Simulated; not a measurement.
Reactions of C$_{2}$H$_{6}$GaGeN (`[CH3][GaH][GeH2][C]#N`).

Gas-phase electronic energies from the program, PBE0-D4/def2-TZVP geometries. CCSD(T)/CBS adds triple-zeta CCSD(T) − MP2 to the extrapolated MP2 energy (def2 sets, frozen cores). This one scheme is used for every species. DFT in def2-TZVPP. B3LYP here is the variant with VWN-RPA as its local correlation; programs differ in this. For Ga, Ge outer-core shells are correlated without core-valence functions, which leaves a few kJ/mol of doubt a bond. Scalar relativity is left out up to krypton. Each species was taken in one conformer, which may not be the lowest. Close contacts that the SMILES don't draw, and that count in the energies: S···Ga 2.67 Å in `[CH3][GaH][CH2]S`.

```
                                                                       reaction  CCSD/CBS(def2) (kcal/mol)  r2SCAN-D4 (kcal/mol)  B3LYP-D4 (kcal/mol)
        `[CH3][GaH][GeH2][C]#N` + `N=CF` → `[CH3][GaH][C](=N)F` + `N#[C][GeH3]`                       11.1                  11.2                 11.3
            `[CH3][GaH][GeH2][C]#N` + `C=N` → `C=[N][GaH][CH3]` + `N#[C][GeH3]`                        4.3                   3.3                  4.0
    `[CH3][GaH][GeH2][C]#N` + `C=NC#N` → `C=[N][GaH][CH3]` + `N#[C][GeH2][C]#N`                       -8.8                  -3.6                 -4.2
              `[CH3][GaH][GeH2][C]#N` + BH₃ → `[BH2][GaH][CH3]` + `N#[C][GeH3]`                       13.8                  13.3                 14.9
           `[CH3][GaH][GeH2][C]#N` + CH₃SH → `[CH3][GaH][CH2]S` + `N#[C][GeH3]`                       11.5                  11.1                 13.2
`[CH3][GaH][GeH2][C]#N` + `CC(=N)F` → `[CH3][GaH][C](=N)F` + `[CH3][GeH2][C]#N`                        8.6                   9.9                  9.5
              `[CH3][GaH][GeH2][C]#N` + `SS` → `[CH3][GaH][S]S` + `N#[C][GeH3]`                      -13.0                 -13.4                -12.9
```

Q: Give the CCSD(T)/CBS values in the same order. (Best estimate.)

A: the program gave: 10.7, 4.1, -8.5, 13.9, 10.5, 8.1, -13.5 kcal/mol.

Largest T1 diagnostic: 0.016, for `C=NC#N`.

Wall times of runs on species here (4 to 11 atoms): PBE0-D4/def2-TZVPP single point (16 runs), 0.35 to 4.7 s each on 2 to 4 threads, plus one NVIDIA H100 GPU for one of the runs; PBE0-D4/def2-TZVP vibrational analysis (13 runs), 3.5 s to 4.5 min each on 2 to 4 threads, plus one NVIDIA H100 GPU for one of the runs. They ran on various AMD EPYC, Arm Neoverse and Intel Xeon processors (where recorded). Some hosts and some GPUs were shared, and the program was a development build.
